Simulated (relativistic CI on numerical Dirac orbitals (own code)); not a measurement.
Input to a radial Dirac CI calculation:

```
atom Bh  Z=107  charge=105  electrons=2
nucleus A=270  rms_radius_fm=5.9733
hamiltonian dirac-coulomb  breit=on  qed=on  c_scale=1
orbitals kli  potential=per-configuration
slater_scale 0.9
correlation none
mixing on
configurations
  1s2
  1s 2p
  1p 2p
  1s 1p
end
```

Problem. How did the run end?

Solution. The self-consistent field of one configuration failed: SCF of 1p 2p ended with code -1.
